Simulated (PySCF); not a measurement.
C5H11Al (SMILES C=[CH][Al]([CH3])[CH2]C), singlet, at a GFN2-xTB geometry (such geometries of metal compounds can be far from the true shape), atoms displaced at random by about 0.08 Å a coordinate.

Here is a job for PySCF.
```python
from pyscf import gto, scf

mol = gto.M(
    atom='''
Al   -0.24823418    0.15099669    0.67922416
C    -0.46843715    0.35161203    2.43406302
H    -1.02559963   -0.51494184    2.99642447
H    -1.08227182    1.24662989    2.96288039
H     0.49943738    0.26138231    2.97132034
C     1.16040009    1.05791366   -0.43786353
C     2.24656978    0.06422330   -0.99619959
H     1.95377436    1.60361816    0.22619863
H     0.99749192    1.44573036   -1.21120357
H     1.90966951   -0.92946712   -1.60783349
H     2.68897982   -0.72267984    0.08797377
H     3.23432710    0.43443804   -1.46969777
C    -1.64991160   -0.71416232   -0.46255739
C    -1.51481117   -0.80066727   -1.86552351
H    -2.61508685   -1.28394134   -0.12953446
H    -2.42096101   -1.45246182   -2.43283338
H    -0.76825542   -0.21067051   -2.37900666
''',
    basis='sto-3g',
    verbose=4,
)

mf = scf.RHF(mol)
mf.kernel()
g = mf.nuc_grad_method()
grad = g.kernel()
```

Task: Predict the total energy from PySCF with HF/STO-3G, gradient.

Result: -432.2145 Eh

Task: Predict the HOMO energy from HF/STO-3G, gradient.

Result: -7.11 eV

Task: What nuclear repulsion energy does HF/STO-3G, gradient give?

Result: 260.4233 Eh

Task: Predict the dipole moment from HF/STO-3G, gradient.

Result: 1.37 D

Task: Predict the Mulliken (on the basis functions themselves) charges in atom order from HF/STO-3G, gradient.

Result: Al1 1.08, C2 -0.43, H3 0.02, H4 0.03, H5 0.03, C6 -0.39, C7 -0.08, H8 0.03, H9 0.08, H10 0.01, H11 -0.07, H12 0.04, C13 -0.29, C14 -0.13, H15 0.01, H16 0.02, H17 0.04

Task: Estimate the number of basis functions that HF/STO-3G, gradient returns for this input.

Result: 45
